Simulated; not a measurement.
Reactions of C2H6ClFSi, SMILES `C[SiH2]C(F)Cl`.

Computed with an electronic-structure code on PBE0-D4/def2-TZVP structures; ΔE is electronic, products minus reactants. CCSD(T)/CBS adds triple-zeta CCSD(T) − MP2 to the extrapolated MP2 energy (def2 sets, frozen cores). This one scheme is used for every species. For Ge outer-core shells are correlated without core-valence functions, which leaves a few kJ/mol of doubt a bond. Scalar relativity is left out up to krypton. One conformer a species, not always the lowest. Close contacts that the SMILES don't draw, and that count in the energies: Cl···B 2.15 Å in `BC(F)Cl`.

Task: Order these by ΔE at CCSD(T)/CBS, lowest first. (Estimate.)
A. `C[SiH2]C(F)Cl` + `C[SiH2][GeH2][F]` → `F[SiH2]C(F)Cl` + `C[SiH2][GeH2][CH3]`
B. `C[SiH2]C(F)Cl` + `[BH2][GeH2][OH]` → `C[SiH2][GeH2][OH]` + `BC(F)Cl`
C. `C[SiH2]C(F)Cl` + `N[PH][AlH2]` → `C[SiH2]N[PH][AlH2]` + `FCCl`
D. `C[SiH2]C(F)Cl` + `C=CC` → `C=CCC(F)Cl` + `C[SiH3]`
E. `C[SiH2]C(F)Cl` + `OB(O)S` → `C[SiH2]SB(O)O` + `FCCl`

Result: E (-0.89 eV), C (-0.75 eV), A (-0.63 eV), B (-0.47 eV), D (+0.07 eV).

Largest T1 diagnostic: 0.013, for `N[PH][AlH2]`.

Wall-clock times of runs on species here: PBE0-D4/def2-TZVP vibrational analysis (12 runs), 9.5 s to 5.6 min each. They ran on 2 to 4 threads of various Arm Neoverse and Intel Xeon processors (where recorded). Some shared hosts; development build.
